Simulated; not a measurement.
Correlation energies from several functionals, in hartree. Species: As3+ [Ar] 3d10 4s2; Rn [Rn]; Au+ [Xe] 4f14 5d10; Kr [Kr]; Cs51+ [He] 2s2. Calculated with a radial shooting solver on a logarithmic mesh with Libxc functionals: non-relativistic Kohn-Sham, r2SCAN, spin-polarised, spherical densities, point nucleus; meta-GGA in the generalised Kohn-Sham scheme. Every spin shell is full or empty, so the densities are truly spherical. Functionals are evaluated on that one density, not self-consistently.

| functional | As3+ | Rn | Au+ | Kr | Cs51+ |
|---|---|---|---|---|---|
| PW92 | -2.8172 | -8.9915 | -8.1754 | -3.2695 | -0.53377 |
| PZ | -2.8140 | -9.0019 | -8.1816 | -3.2677 | -0.53584 |
| PBE | -1.4778 | -5.3257 | -4.8200 | -1.7660 | -0.11277 |
| PBEsol | -1.6930 | -5.9537 | -5.3904 | -2.0155 | -0.14324 |
| LYP | -1.4966 | -4.6678 | -4.2633 | -1.7494 | -0.14312 |
| PW91 | -1.6097 | -5.7083 | -5.1686 | -1.9133 | -0.15898 |
| AM05 | -2.5996 | -8.4812 | -7.7044 | -3.0218 | -0.46850 |
| OP (B88) | -1.4462 | -4.5785 | -4.1857 | -1.6897 | -0.17281 |
| TPSS | -1.4820 | -5.3234 | -4.8176 | -1.7695 | -0.11515 |
| SCAN | -1.4885 | -5.3419 | -4.8452 | -1.7586 | -0.12263 |
| r2SCAN | -1.4988 | -5.3618 | -4.8577 | -1.7723 | -0.12311 |
| B95 | -1.7984 | -6.6058 | -5.9672 | -2.1126 | -0.23278 |
| Tao-Mo | -1.4135 | -5.2061 | -4.7121 | -1.6871 | -0.091430 |

Time and hardware: 5 timed runs behind this needed 0.05 to 0.23 s of wall time each (median 0.17 s), on one thread (processor not recorded).
